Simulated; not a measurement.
Co octafluoroporphyrin (C₂₀H₄CoF₈N₄), relaxed as a doublet with UKS PBE-D4/def2-SVP, starting from the force-field geometry. Force threshold 0.03 eV/Å.

Single mean-field runs in def2-SVP are fitted with def2-universal-jkfit.

Start:

```xyz
37

F    -3.153   -1.548   -4.287
C    -2.810   -1.089   -3.097
C    -3.700   -0.589   -2.118
F    -5.048   -0.532   -2.265
C    -2.951   -0.177   -0.993
C    -3.471    0.378    0.184
C    -2.725    0.780    1.316
N    -1.329    0.717    1.433
C    -0.987    1.208    2.700
C     0.341    1.348    3.201
C     1.498    0.959    2.578
N     1.586    0.409    1.278
C     2.953    0.187    0.987
C     3.465   -0.386   -0.185
C     2.744   -0.776   -1.309
N     1.321   -0.723   -1.415
C     0.981   -1.244   -2.718
C    -0.313   -1.349   -3.217
C    -1.515   -0.983   -2.561
N    -1.591   -0.395   -1.270
C     2.167   -1.593   -3.340
F     2.264   -2.124   -4.595
C     3.266   -1.339   -2.487
F     4.533   -1.553   -2.774
C     3.693    0.588    2.106
F     5.054    0.518    2.257
C     2.799    1.076    3.076
F     3.152    1.556    4.282
C    -2.164    1.609    3.338
F    -2.279    2.146    4.582
C    -3.240    1.336    2.508
F    -4.541    1.555    2.764
H    -4.534    0.493    0.245
H     0.434    1.754    4.207
H     4.532   -0.487   -0.245
H    -0.431   -1.734   -4.190
Co   -0.001    0.002    0.024
```

(1) Estimate the energy that the relaxation releases and the steps that it takes.

(2) Does the start keep its bonding and symmetry?

(3) Predict the relaxed structure.

## Answers

(1) 31.4 kcal/mol, in 4 steps; 25 s on 2 threads of AMD EPYC 7R13 on a shared host and a share (18 GiB) of an NVIDIA H100 80GB HBM3. No frequencies were taken in this run, so the end may be a saddle point.

(2) By distances, no bond broke or formed. The bond that changes most is N20–Co37, from 2.09 to 1.97 Å (atoms count from 1). Point group D4h at the start, D4h at the end, both within 0.05 Å; within 0.015 Å the end is D2d.

(3) 
```xyz
37

F    -3.0329   -1.5552   -4.2488
C    -2.7840   -1.0598   -3.0389
C    -3.6554   -0.5812   -2.0996
F    -4.9820   -0.4856   -2.1477
C    -2.8579   -0.1670   -0.9675
C    -3.4104    0.3716    0.1839
C    -2.6363    0.7622    1.2651
N    -1.2577    0.6814    1.3587
C    -0.9532    1.1852    2.6114
C     0.3132    1.3105    3.1607
C     1.4578    0.9269    2.4796
N     1.5120    0.3840    1.2075
C     2.8582    0.1713    0.9656
C     3.4111   -0.3631   -0.1875
C     2.6367   -0.7583   -1.2668
N     1.2575   -0.6842   -1.3574
C     0.9526   -1.1916   -2.6086
C    -0.3140   -1.3206   -3.1564
C    -1.4584   -0.9342   -2.4765
N    -1.5123   -0.3868   -1.2063
C     2.1533   -1.5874   -3.3093
F     2.1601   -2.1084   -4.5340
C     3.2020   -1.3175   -2.4738
F     4.5058   -1.5044   -2.6654
C     3.6558    0.5854    2.0977
F     4.9830    0.4961    2.1430
C     2.7837    1.0555    3.0406
F     3.0324    1.5482    4.2518
C    -2.1536    1.5847    3.3104
F    -2.1608    2.1038    4.5359
C    -3.2017    1.3219    2.4719
F    -4.5049    1.5153    2.6606
H    -4.4995    0.4923    0.2418
H     0.4132    1.7297    4.1698
H     4.5007   -0.4774   -0.2480
H    -0.4142   -1.7417   -4.1647
Co   -0.0002   -0.0016    0.0008
```
Bond lengths: 20 × C–C 1.37 to 1.45 Å; 8 × C–F 1.33 Å; 8 × C–N 1.38 Å; 4 × Co–N 1.97 Å; 4 × C–H 1.10 Å.
